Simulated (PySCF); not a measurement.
PySCF was given this input:
```python
from pyscf import gto, scf, dft

mol = gto.M(
    atom='''
C     0.00000000    0.00000000    0.00000000
''',
    basis='3-21g',
    charge=1,
    spin=1,
    verbose=4,
)

mf = dft.UKS(mol)
mf.xc = 'blyp'
mf.kernel()
```

**Question.** What does this run give for the <S^2>, number of basis functions?

**Answer.** 
```json
{
  "<S^2>": "0.750",
  "number_of_basis_functions": "9"
}
```

These values belong to the state on which the SCF converged, which isn't shown to be the lowest.
